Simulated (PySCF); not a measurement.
Spectra and structures to be paired. Method used: TDDFT PBE0/def2-SVPD, vertical, gas phase, core orbitals frozen in the response (PySCF 2.14.0, density-fitted response routines). Geometries: PBE0-D3(BJ)/def2-SVP; one conformer of each isolated species. Triplets are in the Tamm–Dancoff approximation. Relativistic effects are left out although some hold elements past zinc.

A. `FB(OC=C)O`
B. `[C](#C)[Ga]([C]#C)[C]#C`
C. `[H][Ga]([H])([H])<-[O]1CCCC1`

Lowest singlet levels (six at most, fewer where fewer were computed) with oscillator strengths:

1. 198 nm (f 0.005); 192 nm (f 0.006); 179 nm (f 0.072); 175 nm (f 0.083); 165 nm (f 0.019); 162 nm (f 0.001); T1 5.85 eV
2. 274 nm (f 0.000); 264 nm (f 0.000 summed over 2 states); 243 nm (f 0.228 summed over 2 states); 223 nm (f 0.000); 192 nm (f 0.000); 188 nm (f 0.000 summed over 2 states); T1 4.15 eV
3. 196 nm (f 0.009); 181 nm (f 0.252); 172 nm (f 0.019); 160 nm (f 0.014); 154 nm (f 0.004); 150 nm (f 0.001); T1 4.25 eV

**Question.** Which spectrum belongs to which structure?

**Answer.** 1 = C, 2 = B, 3 = A.
- A: S1 at 6.32 eV, HOMO→LUMO (97%); Löwdin shares by element: HOMO carbon 68%, oxygen 18% or more; LUMO boron 49%, oxygen 20% or more, hydrogen 14% or more, fluorine 6%; HOMO -7.30 and LUMO -0.01 eV.
- B: S1 at 4.53 eV, HOMO→LUMO (97%); Löwdin shares by element: HOMO carbon 66% or more (atoms not listed hold the other 34%); LUMO carbon 37% or more, gallium 34% (atoms not listed hold the other 29%); HOMO -8.19 and LUMO -2.28 eV.
- C: S1 at 6.27 eV, HOMO→LUMO (86%), HOMO→LUMO+1 (12%); Löwdin shares by element: HOMO hydrogen 47% or more, gallium 37%, oxygen 7%; LUMO gallium 26%, carbon 22% or more (atoms not listed hold the other 52%); HOMO -7.44 and LUMO 0.09 eV.
A and C have S1 within 0.06 eV of each other; their strongest listed levels stand at 6.84 eV (f 0.252) and 7.10 eV (f 0.083).

Run times: 3 timed runs behind this (TDDFT PBE0/def2-SVPD; inputs of 10 to 17 atoms) needed 32 s to 2.5 min of wall time each, on one thread of Arm Neoverse N1 or Intel Xeon at 2.5 GHz (where recorded). Some hosts were shared with other jobs.
